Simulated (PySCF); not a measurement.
Al(H)(F)2(OH2) (AlF₂H₃O), SMILES O.[F][AlH][F] (of its parts, which are bonded in the computed structure), neutral, multiplicity 1.

Geometry: B3LYP-D3(BJ)/def2-SVP.

Calculation: PySCF with TDA-CAM-B3LYP/def2-SVPD.

Vertical excitations.  State labels are in the subgroup Cs.

Computed excitation energies, oscillator strengths and character:
| state | symmetry | energy (eV) | λ (nm) | f | main pairs |
|---|---|---|---|---|---|
| S1 | A' | 7.98 | 155 | 0.105 | HOMO→LUMO 95 % |
| S2 | A' | 8.69 | 143 | 0.131 | HOMO→LUMO+1 71 %, HOMO→LUMO+3 17 % |
| S3 | A" | 9.06 | 137 | 0.110 | HOMO→LUMO+2 54 %, HOMO−1→LUMO 21 %, HOMO→LUMO+4 17 % |
| S4 | A' | 9.15 | 136 | 0.145 | HOMO−2→LUMO 77 % |
| S5 | A" | 9.30 | 133 | 0.096 | HOMO−1→LUMO 68 %, HOMO→LUMO+2 12 % |
| S6 | A" | 9.51 | 130 | 0.043 | HOMO−3→LUMO 75 % |
| S7 | A' | 9.68 | 128 | 0.189 | HOMO→LUMO+3 76 %, HOMO→LUMO+1 14 % |
| S8 | A' | 9.87 | 126 | 0.028 | HOMO−4→LUMO 83 % |
| S9 | A" | 10.09 | 123 | 0.001 | HOMO→LUMO+4 60 %, HOMO→LUMO+2 24 % |
| S10 | A" | 10.21 | 121 | 0.031 | HOMO−1→LUMO+1 66 % |
| T1 | A' | 7.49 | 166 | 0 | HOMO→LUMO 79 % |
| T2 | A' | 7.61 | 163 | 0 | HOMO→LUMO+1 61 %, HOMO→LUMO+3 22 % |
| T3 | A" | 8.23 | 151 | 0 | HOMO→LUMO+2 53 %, HOMO→LUMO+4 38 % |
| T4 | A' | 8.67 | 143 | 0 | HOMO−2→LUMO 74 % |
Triplets are in the Tamm–Dancoff approximation.
